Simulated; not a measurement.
The same bond dissociation along the group F, Cl, Br.

Isolated molecules relaxed with PBE0-D4/def2-TZVP; ΔE leaves out vibrations. CCSD(T)/CBS is the MP2 limit (def2-TZVPP, def2-QZVPP) plus CCSD(T) − MP2 in def2-TZVPP, frozen cores. This one scheme is used for every species, atoms too. DFT in def2-TZVPP. B3LYP here is the variant with VWN-RPA as its local correlation; programs differ in this. No spin–orbit coupling; open shells (•) take unrestricted orbitals. Spin–orbit coupling would lower the free atoms: a little for Cl, F; clearly for Br. For Br outer-core shells are correlated without core-valence functions, so the limit isn't a true one: a few kJ/mol of doubt a bond, and 10 to 20 or more in all where bonds break to atoms. Scalar relativity is left out up to krypton. Each species was taken in one conformer, which may not be the lowest.

```json
{"reaction": "`CO[Si](C)(O)F` → F• + `CO[Si](C)O`•", "ωB97X-V (eV)": "7.20", "B3LYP-D4 (eV)": "7.04"}
{"reaction": "`CO[Si](C)(O)Cl` → Cl• + `CO[Si](C)O`•", "ωB97X-V (eV)": "5.32", "B3LYP-D4 (eV)": "5.08"}
{"reaction": "`CO[Si](C)(O)Br` → Br• + `CO[Si](C)O`•", "ωB97X-V (eV)": "4.66", "B3LYP-D4 (eV)": "4.46"}
```

Q: Give the CCSD(T)/CBS values in the same order. (An estimate is asked.)

A: The calculation gave: 7.31, 5.33, 4.78 eV.

Largest T1 diagnostic: 0.013, for `CO[Si](C)O`•.

Wall times of runs on species here (12 to 13 atoms): PBE0-D4/def2-TZVPP single point (4 runs), 1.9 to 8.5 s each on 2 threads, plus one NVIDIA H100 GPU for 3 of the runs; PBE0-D4/def2-TZVP relaxation (4 runs), 18 to 51 s each on one NVIDIA H100 GPU, with 2 threads. The processor was AMD EPYC 7R13. The hosts and some GPUs were shared, and the program was a development build.
